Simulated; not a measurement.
Results of a calculation; reference values are marked as such.
Level of theory: non-relativistic Kohn-Sham, LDA (Slater exchange, Perdew-Wang correlation), spin-unpolarised, spherical densities, point nucleus (a radial shooting solver on a logarithmic mesh with Libxc functionals). Response by self-consistent Sternheimer equations with the Hartree and adiabatic LDA kernel. For heavy and open-shell atoms this level of theory can miss by tens of per cent. Rank Ga2+, Li, Rf2+, Ir3+, Sg, Md2+, I+, Lr+ (NIST ground configurations) by static dipole polarisability, largest first.

Answer. Li 146.2, Sg 110.3, Lr+ 92.57, Rf2+ 55.29, I+ 21.01, Ga2+ 9.123, Md2+ 8.223, Ir3+ 6.242 bohr^3.

Run times: 8 timed runs behind this took 0.11 to 1.5 s of wall time each (median 1.1 s), on one thread (processor not recorded).
